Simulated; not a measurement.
Computed with an electronic-structure code on PBE0-D4/def2-TZVP structures; ΔE is electronic, products minus reactants. CBS: MP2 limit from def2 TZ/QZ plus the TZ coupled-cluster correction, frozen cores. DFT in def2-TZVPP. Each species was taken in one conformer, which may not be the lowest.

`OB[CH2][AlH2]` → `B[CH2][AlH][OH]`  (isomerisation)

`OB[CH2][AlH2]`:

```xyz
10

O    -1.701   -1.110   -0.226
B    -0.821   -0.223   -0.777
C     0.672   -0.325   -0.420
Al    1.034    0.766    1.167
H    -2.608   -0.949   -0.491
H    -1.251    0.654   -1.485
H     1.300    0.106   -1.208
H     0.991   -1.343   -0.179
H     1.454    0.073    2.532
H     0.930    2.349    1.088
```

`B[CH2][AlH][OH]`:

Z-matrix (Å, degrees):
```
C
Al 1 1.973
B 1 1.509 2 102.1
H 1 1.095 2 101.1 3 -121.2
H 1 1.094 2 102.4 3 122.1
O 2 1.693 1 116.1 3 -87.8
H 2 1.582 1 123.1 3 96.2
H 3 1.199 1 120.9 2 89.7
H 3 1.202 1 120.5 2 -84.8
H 6 0.956 2 123.8 1 -176.6
```

```
             level  ΔE (kcal/mol)
            B2PLYP           -3.4
            revPBE           -2.0
             BHLYP           -2.7
         CAM-B3LYP           -2.5
SCS-MP2/def2-TZVPP           -3.7
SCS-MP2/def2-QZVPP           -4.1
      HF/CBS(def2)           -2.0
    CCSD/CBS(def2)           -3.6
```

Q: What does CCSD(T)/CBS give? (Estimate.)

A: the program gave: -3.7 kcal/mol. The listed levels differ from it by 0.3, 1.7, 1.0, 1.2, 0.0, -0.4, 1.7, 0.1 kcal/mol.

Largest T1 diagnostic among the species: 0.013.

Leaving LDA and LC-ωPBE aside and taking each functional with its dispersion term where it has one, the values, not all of them listed here, spread over 3.2 kcal/mol, from B2PLYP to B97M-V. LDA lies +1.5 kcal/mol from PBE without D4. At CCSD(T), def2-SVP lies +6.3 kcal/mol from the extrapolated value and def2-TZVPP +0.7 kcal/mol. In def2-TZVPP, CCSD(T) changes the Hartree–Fock value by −1.3 kcal/mol (the triples alone add −0.1 kcal/mol) and MP2 changes it by −2.2 kcal/mol.

CCSD(T)/CBS has its own doubt, a few kJ/mol and more with outer-core shells, so smaller differences from it don't rank the levels.

Wall-clock times of runs on species here (10 atoms): LC-wPBE/def2-TZVPP single point (2 runs), 2.7 to 3.6 s each; PBE0-D4/def2-TZVPP single point (2 runs), 2.7 to 3.6 s each; B97M-V/def2-TZVPP single point (2 runs), 10 to 13 s each; MP2/def2-QZVPP single point (2 runs), 19 to 27 s each; CCSD(T)/def2-TZVPP single point (2 runs), 66 to 98 s each; PBE0-D4/def2-TZVP vibrational analysis (2 runs), 1.9 to 2.6 min each. They ran on 2 threads of Arm Neoverse V1 or Arm Neoverse V2. The hosts were shared, and the program was a development build.
